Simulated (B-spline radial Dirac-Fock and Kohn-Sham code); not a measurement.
How the binding energies of Bk⁶²⁺ add up

System: the Bk⁶²⁺ ion, [Ar] 3d10 4s2 4p5; nuclear rms radius 5.8153 fm (A = 247).

Input file task.json (cfg lists n, l and occupation; rrms is the nuclear radius in fm):

```json
{"items": [{
  "Z": 97,
  "q": 62,
  "cfg": [[1, 0, 2], [2, 0, 2], [2, 1, 6], [3, 0, 2], [3, 1, 6], [3, 2, 10], [4, 0, 2], [4, 1, 5]],
  "A": 247,
  "rrms": 5.8153,
  "do": ["binding"]
}]}
```

Launch: `python xray_run.py task.json out`

Level of theory: Dirac-Fock energy differences between relaxed states, corrected for Breit and QED terms; a radial B-spline solver. Correlation energy is missing from these numbers. Energies are counted from the vacuum level. Subshells whose hole state is unreliable or did not converge are left out.

All terms are in eV, carry their sign (relaxation lowers the binding energy) and add up to the binding energy; ⟨r⟩ is the mean radius of the orbital in the initial state.

```csv
subshell,−ε (Koopmans),relaxation,Gaunt,retardation,self-energy,vacuum polarisation,binding energy,⟨r⟩ (bohr)
K,136327.6,-67.05,-644.79,63.24,-425.01,115.02,135369.0,0.013
L1,29206.4,-25.49,-82.58,6.73,-72.37,19.05,29051.8,0.052
L2,28326.9,-31.10,-135.59,12.07,-8.40,2.73,28166.6,0.042
M1,10198.8,-5.58,-18.79,1.73,-17.60,4.65,10163.2,0.134
M2,9809.3,-6.57,-29.76,2.33,-2.56,0.74,9773.5,0.125
M4,7995.8,-6.87,-13.76,1.41,0.99,-0.20,7977.3,0.123
M5,7753.8,-6.20,-10.03,1.54,0.39,-0.18,7739.3,0.128
N1,4886.7,-0.70,-6.49,0.72,-5.89,1.56,4875.9,0.268
"N2,3",4427.9,-0.70,-7.44,1.45,-0.74,0.05,4420.6,0.288
```

For the deepest level, K (1s), the Breit terms make up -0.430 % of the binding energy, QED -0.229 % and orbital relaxation -0.050 %.

Spin-orbit splittings: 3d 238.0 eV.

Going to the tabulated ground configuration of the next ion removes an electron from N2,3 (4p), computed at 4420.6 eV. NIST lists 4281 ± 15 eV as the ionisation energy of this species (theoretical), -139.57 eV from the computed value. Where a p, d or f shell is open in either ion the computed value averages over both j values and all terms, while the table refers to the lowest levels; that difference holds spin-orbit splitting (largest in heavy or highly charged ions), term energies where several electrons share open shells, and correlation, and it can reach 10 % or more.
